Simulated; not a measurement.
Coupled-cluster diagnostics for Ga(S2COMe)3 (C₆H₉GaO₃S₆).

Geometry of the singlet (r2SCAN-D4/def2-SVP):

Cartesian coordinates in Å:
```
Ga 0.3797 0.1392 -0.4803
S 2.5714 -0.8856 -0.5699
C 2.5083 -0.6826 1.1239
O 3.5656 -1.0922 1.8034
C 3.5855 -0.9415 3.2247
S 1.1421 0.0135 1.8733
H 4.5501 -1.3463 3.5518
H 3.4978 0.1215 3.4963
H 2.7544 -1.5023 3.6792
S -0.2958 -0.3523 -2.7523
C -0.9883 -1.7344 -2.0281
O -1.6034 -2.5764 -2.8405
C -2.1924 -3.7630 -2.3037
S -0.8773 -1.9905 -0.3444
H -2.6276 -4.2910 -3.1599
H -1.4243 -4.3818 -1.8151
H -2.9710 -3.5039 -1.5700
S 1.0826 2.4275 -0.8384
C -0.5155 2.7773 -0.3504
O -0.8541 4.0548 -0.3246
C -2.1797 4.4200 0.0660
S -1.5955 1.5266 0.0763
H -2.2144 5.5140 0.0084
H -2.9158 3.9713 -0.6183
H -2.3823 4.0782 1.0926
```

Correlated methods freeze 48 core orbitals; core or outer-core shells of Ga are correlated, in sets that lack core-valence functions.

(1) Estimate the CCSD(T) correlation energy, the shares of MP2 and (T), T1 and the reference's ⟨S²⟩ for: charge 0, singlet, own geometry in def2-SVP; and the rough time on 2 threads of AMD EPYC 7R13 on a shared host and a share (18 GiB) of an NVIDIA H100 80GB HBM3.

Results:

(1) 
```
                          state     basis  correlation (eV)  MP2 share (%)  (T) share (%)     T1  ⟨S²⟩ (pure)  wall time
charge 0, singlet, own geometry  def2-SVP           -69.458           92.5            3.9  0.018  0.00 (0.00)       36 s
```
Customary marks for T1 are 0.02 (closed shells), 0.045 (open shells) and about 0.05 (3d metals). T1 stays under 0.02 throughout.
